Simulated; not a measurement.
A made-up structure of C2H2NSi, doublet:

```csv
atom,x (Å),y (Å),z (Å)
C1,1.5120,-0.5319,-0.9322
N2,0.4591,-0.4878,-0.4828
Si3,-1.3761,-0.6970,0.1248
C4,-1.3188,0.7703,1.0008
H5,0.1312,-0.4507,0.4823
H6,-1.7715,1.5158,1.6391
```

It is relaxed with PBE-D4/def2-SVP and then PBE0-D4/def2-TZVP. Atoms count as bonded within 1.22 times the sum of their covalent radii (H–H: 0.88 Å). The end point is not checked to be a true minimum.

(1) Does its bonding change? (Judge from chemistry; the calculation decides.)

Answers

(1) The calculation gives: Yes. Formed: C4–H5; broken: N2–H5, Si3–H5.

Where it ends: The first stage lowers the energy by 4.05 eV in 17 steps. It ends as C₂H₂NSi ([C][N][Si][CH2]):
```xyz
6
angstrom
C 1.4769 -1.2658 -1.1049
N 0.4406 -0.9235 -0.6676
Si -1.2346 -0.6274 -0.2174
C -1.0112 0.6441 1.0638
H -0.2256 1.3961 1.0002
H -1.8103 0.8952 1.7577
```

Labels in which every atom is bracketed show which atoms are joined, not bond orders.

For scale, one of the runs: PBE0-D4/def2-TZVP relaxation, 142 basis functions, launched by `dft run in.yaml --threads 2 --pin off --events-out ev --progress --plain --max-ram 4352MiB`. Hardware: 2 CPU threads of an Arm Neoverse V1, shared host. Wall time about 48 s.
